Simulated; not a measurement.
The nitrogen ion N+, configuration [He] 2s2 3s2 (not the ground configuration).

Method: Dirac Kohn-Sham, LDA (Slater exchange, Perdew-Zunger correlation), spin-unpolarised, spherical densities, finite nucleus; Fermi nuclear charge, rms radius 2.5582 fm; computed with a radial shooting solver on a logarithmic mesh with Libxc functionals.

Energy parts (hartree):
total: -51.98822
kinetic: 51.82423
electron-nucleus: -116.47097
Hartree: 17.78888
exchange-correlation: -5.13037

Orbitals (lengths in bohr, moments of r in powers of bohr):
1s1/2: occ. 2; eigenvalue (hartree) -15.70550; <r^4> 0.01349; <r> 0.2305
2s1/2: occ. 2; eigenvalue (hartree) -1.82194; <r^4> 4.020; <r> 1.129
2p1/2: occ. 0; eigenvalue (hartree) -1.42693; <r^4> 3.986; <r> 1.062
2p3/2: occ. 0; eigenvalue (hartree) -1.42564; <r^4> 3.997; <r> 1.063
3s1/2: occ. 2; eigenvalue (hartree) -0.38916; <r^4> 248.6; <r> 3.351
4s1/2: occ. 0; eigenvalue (hartree) -0.11463; <r^4> 5982; <r> 7.533

The highest occupied level is 3s1/2 at -10.589 eV. The configuration is held as typed, so some empty levels lie below it. The density falls to 0.001 e/bohr^3 at r = 4.73 bohr.

Cost: the run behind this took 0.04 s on one thread (processor not recorded).
